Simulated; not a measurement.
The gradient vanishes at this geometry of CH5Si3 (charge +1).

```xyz
9

Si    -0.8376    -0.8262    -0.5024
Si     0.8404     1.5552     0.2260
Si     1.7942    -0.5022    -0.3153
C     -0.1308     0.2029     0.8516
H     -1.1150    -2.2528    -0.2042
H     -1.7196    -0.1694    -1.4990
H      1.0409     2.8280     0.9879
H      0.5343    -0.8161    -1.4327
H     -0.4070    -0.0193     1.8880
```
Charge +1, spin multiplicity 1.

Is this stationary point a minimum or a saddle point for PBE-D3(BJ)/def2-TZVP, restricted as run? Give the evidence from the Hessian.

Minimum. Harmonic wavenumbers (cm⁻¹): 135, 203, 285, 370, 397, 449, 529, 584, 615, 680, 751, 766 (the lowest ones). The finite-difference Hessian keeps the D3 coordination weights fixed. Another start of this set ends 74.8 kJ/mol lower at this level (bonds 3 C–H, 1 C–Si, 2 H–Si, 3 Si–Si; Cs).
